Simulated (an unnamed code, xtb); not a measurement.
# Ranking isomers of C6H5Cl

4 gas-phase structures of C6H5Cl, from a drawn sample of its isomers (lower ones may exist). Each was relaxed with GFN2-xTB:

A. `ClC1=C[C@@H]2[C@@H]3[C@H]1[C@H]23`, a singlet
B. `C=C1C=CC(Cl)=C1`, a singlet
C. `Clc1ccccc1`, a singlet
D. `C=C1C=CC=C1Cl`, a singlet

Estimate their order in r2SCAN-D4/def2-SVP energy at these geometries, lowest first.

Calculated order at r2SCAN-D4/def2-SVP: C (0.0), B (36.6), D (37.2), A (74.9) kcal/mol. Less than 1 kcal/mol parts B and D, so the order within that pair means little.

Energies above the lowest of each column, in kcal/mol; the last columns are at PBE0-D3(BJ)/def2-SVP geometries and were run for some of them only (a dash: not run or not comparable):

```
structure  GFN2-xTB  HF/STO-3G  r2SCAN-D4/def2-SVP  PBE0-D3(BJ)/def2-SVP  CCSD(T)/def2-SVP + ΔMP2/def2-TZVPP
        C       0.0        0.0                 0.0                   0.0                                 0.0
        B      31.5       44.2                36.6                  36.4                                32.3
        D      32.1       44.1                37.2                  36.8                                33.0
        A      52.1       69.0                74.9                     –                                   –
```

Every level run on C puts it lowest or level with the lowest. Frequencies (GFN2-xTB) were run for B, C, D alone. ΔMP2 is the change of the MP2 energy from the smaller to the larger basis.

Over these structures GFN2-xTB departs from r2SCAN-D4/def2-SVP by 7.3 kcal/mol on average once a common shift is removed. The r2SCAN-D4/def2-SVP energy: about 2.6 s on a shared host (unnamed code).

Hardware used for the timed runs behind this: 2 threads of Intel Xeon at 2.7 GHz. The machines were shared with other jobs. The unnamed code was a development build.
